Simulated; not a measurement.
Ionisation ladder of rhenium, from Re XXIII to Re XLIV. Each ion is in the ground configuration listed by NIST, and IE = E(next ion) - E(this ion). Method: non-relativistic Kohn-Sham, PBE, spin-polarised, spherical densities, point nucleus; open shells are filled with parallel spins first (spin-orbit coupling, left out, can overturn this in heavy ions); relativity is left out, which matters for an element this heavy; computed with a radial shooting solver on a logarithmic mesh with Libxc functionals.

species,configuration,"IE, Delta-SCF (eV)",<r> HOMO (bohr),"IE, NIST (eV)",kind,error (eV)
Re XXIII,[Kr] 4d10 4f7,655.62,0.462,670,theory,-14.4
Re XXIV,[Kr] 4d10 4f6,702.20,0.454,720,theory,-17.8
Re XXV,[Kr] 4d10 4f5,749.86,0.447,760,theory,-10.1
Re XXVI,[Kr] 4d10 4f4,798.56,0.441,810,theory,-11.4
Re XXVII,[Kr] 4d10 4f3,848.28,0.434,860,theory,-11.7
Re XXVIII,[Kr] 4d10 4f2,898.99,0.428,910,theory,-11.0
Re XXIX,[Kr] 4d10 4f1,950.66,0.422,953,theory,-2.3
Re XXX,[Kr] 4d10,1203.1,0.441,1194,theory,+9.1
Re XXXI,[Kr] 4d9,1253.2,0.437,1242,theory,+11.2
Re XXXII,[Kr] 4d8,1303.6,0.434,1294,theory,+9.6
Re XXXIII,[Kr] 4d7,1354.4,0.431,1349,theory,+5.4
Re XXXIV,[Kr] 4d6,1405.6,0.427,1402,theory,+3.6
Re XXXV,[Kr] 4d5,1470.8,0.423,1454,theory,+16.8
Re XXXVI,[Kr] 4d4,1524.0,0.420,1530,theory,-6.0
Re XXXVII,[Kr] 4d3,1577.6,0.417,1583,theory,-5.4
Re XXXVIII,[Kr] 4d2,1631.5,0.414,1641,theory,-9.5
Re XXXIX,[Kr] 4d1,1685.8,0.411,1696,theory,-10.2
Re XL,[Kr],1893.0,0.420,1912,theory,-19.0
Re XLI,[Ar] 3d10 4s2 4p5,1945.4,0.418,1966,theory,-20.6
Re XLII,[Ar] 3d10 4s2 4p4,1997.2,0.416,2025,theory,-27.8
Re XLIII,[Ar] 3d10 4s2 4p3,2064.6,0.413,2080,theory,-15.4
Re XLIV,[Ar] 3d10 4s2 4p2,2118.3,0.411,2240,theory,-121.7

Reference values: NIST Atomic Spectra Database (exp. = measured, semi-emp. = semi-empirical, theory = theoretical value adopted there). The ionisation energy per charge of the ion left behind rises most, in proportion, at Re XXX ([Kr] 4d10), from 32.781 to 40.104 eV. Relativity is left out here, which matters for elements this heavy. Open shells are spherical and high-spin; term and fine-structure splittings are not resolved.

Timing: 23 timed runs behind this needed 0.12 to 0.17 s of wall time each (median 0.14 s), on one thread (processor not recorded).
